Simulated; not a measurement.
Mt, 109 electrons, occupied as [Rn] 5f14 6d5 7s2 7p2 (a chosen configuration; the ground configuration is not known). All-electron calculation, scalar-relativistic Kohn-Sham, PBE, spin-polarised, spherical densities, point nucleus; open shells are filled with parallel spins first (spin-orbit coupling, left out, can overturn this in heavy ions). Program: a radial shooting solver on a logarithmic mesh with Libxc functionals.

Normalised radial functions P(r) = r R(r), r in bohr:

r,5f up,7s up
0.001715,0.0000,0.0624
0.002381,0.0000,0.0677
0.003305,0.0000,0.0693
0.004588,0.0000,0.0645
0.00637,0.0001,0.0499
0.008842,0.0003,0.0224
0.01227,0.0010,-0.0181
0.0169,0.0030,-0.0630
0.02347,0.0089,-0.0957
0.03257,0.0253,-0.0852
0.04522,0.0667,-0.0109
0.06277,0.1581,0.0966
0.08714,0.3256,0.1319
0.121,0.5521,0.0039
0.1679,0.7069,-0.1708
0.2331,0.5481,-0.1024
0.3236,-0.0594,0.1872
0.4492,-0.8449,0.1991
0.6236,-1.2540,-0.2009
0.8657,-1.0705,-0.3753
1.202,-0.6115,0.0420
1.668,-0.2378,0.5954
2.316,-0.0599,0.7442
3.215,-0.0088,0.4989
4.463,-0.0006,0.1976
6.195,0.0000,0.0435
8.6,0.0000,0.0047
11.94,0.0000,0.0002

5f up: eigenvalue -57.516 eV, 1 radial node at r = 0.316 bohr, <r> = 0.777 bohr, 90 % of the charge inside 1.18 bohr. 7s up: eigenvalue -13.224 eV, 6 radial nodes at r = 0.0107, 0.0468, 0.122, 0.263, 0.538, 1.17 bohr, <r> = 2.47 bohr, 90 % of the charge inside 3.56 bohr.

Run time: the run behind this took 0.46 s of wall time on one thread (processor not recorded).
